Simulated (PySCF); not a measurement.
C4H6Ge, SMILES [GeH3][C](C#C)=C. Atoms are numbered in the order given.

```xyz
11

C     -1.0587    -2.7017     0.0000
C     -0.2646    -1.7810     0.0000
C      0.5984    -0.6473     0.0000
C      1.9422    -0.7497     0.0000
Ge    -0.2831     1.1153     0.0000
H     -1.7473    -3.5251     0.0000
H      2.4410    -1.7244     0.0000
H      2.5808     0.1379     0.0000
H     -1.1667     1.2520    -1.2550
H     -1.1667     1.2520     1.2550
H      0.8154     2.1974     0.0000
```

Coordinates come from a B3LYP-D3(BJ)/def2-SVP optimisation. The structure was generated by enumeration, and PubChem lists no compound with its InChIKey, so it may never have been made.

These are PySCF with PBE0/def2-TZVP values and carry that method's errors.

ESP charges are fitted to the potential on shells at 1.4 to 2.0 van der Waals radii. Atomic charges (e):

```tsv
atom	meta-Löwdin	ESP fit
C1	-0.22	-0.45
C2	(withheld)	0.02
C3	-0.17	0.16
C4	-0.22	-0.49
Ge5	(withheld)	0.09
H6	(withheld)	0.32
H7	0.13	0.21
H8	0.13	0.20
H9	(withheld)	-0.02
H10	(withheld)	-0.02
H11	(withheld)	-0.02
```

Question: Complete the blanks. (An estimate is asked for; the answer gives what the named calculation found.)

Answer: 
- C2, meta-Löwdin: -0.03
- Ge5, meta-Löwdin: 0.37
- H6, meta-Löwdin: 0.18
- H9, meta-Löwdin: -0.05
- H10, meta-Löwdin: -0.05
- H11, meta-Löwdin: -0.06
